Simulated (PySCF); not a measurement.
Dipole moment and polarisability of `Cc1cnnnc1`

Compound: C4H5N3.
Cartesian coordinates in Å at the GFN2-xTB level; atoms count from 1:
```
atom  x, y, z in Å
C1    -1.5840   -0.0144   -0.4736
C2    -0.1599    0.0064   -0.0421
C3     0.7606    0.9590   -0.4764
N4     2.0262    0.9333   -0.0890
N5     2.4468    0.0143    0.7123
N6     1.6660   -0.9033    1.1746
C7     0.3894   -0.9356    0.8277
H8    -1.9026    0.9717   -0.8041
H9    -2.2250   -0.3521    0.3382
H10   -1.7027   -0.7086   -1.3065
H11    0.4860    1.7627   -1.1471
H12   -0.1996   -1.7340    1.2599
```

Level: B3LYP/def2-SVPD (PySCF), static field, nuclei fixed, core orbitals frozen in the response. The polarisability tensor in these axes (au):

```
x    78.96   4.15   8.27
y     4.15  60.73 -12.63
z     8.27 -12.63  54.16
```

Q: What are the eigenvalues, a third of the trace, and Δα (Δα² = ½Σ(αi − αj)² over the three pairs)?

A: Principal values 42.15, 70.23 and 81.47 au; mean 64.62 au = 9.58 Å³ = 10.65 × 10⁻⁴⁰ C²·m²/J; Δα = 35.07 au (54 % of the mean).

Q: What is the dipole moment, and where does it point?

A: (-5.49, -0.07, -1.63) D, 5.72 D in size, pointing from the negative to the positive side. Measured along this direction, the outermost atoms are N5 at the negative end and H9, H8 and H10 at the positive end.

Q: Refractivity n − 1 of an ideal gas of it at 273.15 K and 1 atm, from the electronic α?

A: N = p/kT = 2.6868 × 10¹⁹ cm⁻³, so n − 1 = 2π × N × 9.58 × 10⁻²⁴ cm³ = 1616 × 10⁻⁶ at long wavelengths.

Q: What depolarisation ratio follows for Rayleigh scattering of linearly polarised light, taking the static tensor?

A: ρ = 3Δα²/(45ᾱ² + 4Δα²) = 3690.6/(187897 + 4920.8) = 0.0191.

Q: What are the principal values of the traceless quadrupole moment, Θ = ½Σq(3rr − r²1), about the centre of nuclear charge?

A: -5.66, 2.58, 3.08 D·Å. The values depend on the origin, since the dipole doesn't vanish. The electronic extent ⟨r²⟩ about the same centre is 639 bohr², a root-mean-square distance of 1.89 Å for the 50 electrons.

Q: Directions of the eigenvectors, and the extent of the frame along each?

A: Largest value along (0.96, 0.02, 0.28), where the nuclei span 4.60 Å; middle along (0.15, 0.81, -0.56), 4.30 Å; least along (-0.24, 0.58, 0.78), 1.61 Å. The response follows the extents in order.

Geometry: GFN2-xTB; no solvent, vibrations or thermal averaging.

The TDDFT B3LYP/def2-SVPD run behind this (12 atoms in its input) took 76 s on one thread (processor not recorded).
